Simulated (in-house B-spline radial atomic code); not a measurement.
Radial electron density of the thorium ion Th⁵⁺, [Xe] 4f13 5d10 6s2 6p5 7s1. Method: Dirac-Hartree-Fock, average of configuration, Fermi nucleus of rms radius 5.7848 fm. Calculated with a B-spline radial code for spherical atoms.

Columns: r (bohr), 4πr²n(r) (electrons per bohr), bar.

```
0.000351    4.563 #
0.000441     6.41 ##
0.000555    8.958 ##
0.000697    12.39 ###
0.000877    17.04 ####
  0.0011     23.1 ######
 0.00139    31.28 ########
 0.00174    41.27 ##########
 0.00219     53.9 ##############
 0.00275    68.75 #################
 0.00346    85.59 ######################
 0.00435    103.1 ##########################
 0.00546    119.2 ##############################
 0.00687    131.7 #################################
 0.00863    137.7 ###################################
  0.0109    135.9 ##################################
  0.0136    128.8 #################################
  0.0171    121.9 ###############################
  0.0216    123.8 ###############################
  0.0271    138.9 ###################################
  0.0341    161.3 #########################################
  0.0428    173.5 ############################################
  0.0538    163.7 ##########################################
  0.0676    143.8 ####################################
   0.085    142.4 ####################################
   0.107    162.2 #########################################
   0.134    162.8 #########################################
   0.169    125.5 ################################
   0.212    99.83 #########################
   0.267    112.6 #############################
   0.335    112.9 #############################
   0.422    75.56 ###################
    0.53    44.93 ###########
   0.666    37.12 #########
   0.837    29.39 #######
    1.05    17.88 #####
    1.32    10.83 ###
    1.66    6.884 ##
    2.09     3.42 #
    2.63    1.382 
     3.3   0.5688 
    4.15   0.1701 
    5.22  0.02371 
    6.56 0.001187 
    8.25 1.63e-05 
    10.4 4.425e-08
```

On this grid the curve has 4 maxima, near 0.00863, 0.0428, 0.134, 0.335 bohr.

The 6p1/2 radial function P(r) = rR(r), positive near the nucleus, with its small component Q(r) (sign convention: Q ≈ (P' + κP/r)/2c):

| r (bohr) | P | Q |
| --- | --- | --- |
| 0.000222 | 0.00241 | 0.00692 |
| 0.000351 | 0.003791 | 0.009796 |
| 0.000555 | 0.005783 | 0.01372 |
| 0.000877 | 0.008799 | 0.01901 |
| 0.00139 | 0.01361 | 0.026 |
| 0.00219 | 0.02138 | 0.03467 |
| 0.00346 | 0.03445 | 0.04476 |
| 0.00546 | 0.05613 | 0.05464 |
| 0.00863 | 0.09048 | 0.06069 |
| 0.0136 | 0.1369 | 0.05667 |
| 0.0216 | 0.1786 | 0.03548 |
| 0.0341 | 0.159 | -0.00113 |
| 0.0538 | 0.005362 | -0.03193 |
| 0.085 | -0.2202 | -0.02383 |
| 0.134 | -0.159 | 0.01461 |
| 0.212 | 0.2802 | 0.01822 |
| 0.335 | 0.1669 | -0.01303 |
| 0.53 | -0.5065 | -0.008223 |
| 0.837 | -0.0318 | 0.01047 |
| 1.32 | 0.9111 | 0.004933 |
| 2.09 | 0.6455 | -0.001445 |
| 3.3 | 0.1103 | -0.0005606 |
| 5.22 | 0.003162 | -2.021e-05 |

The calculation behind this took 1.7 s on one thread (processor not recorded).
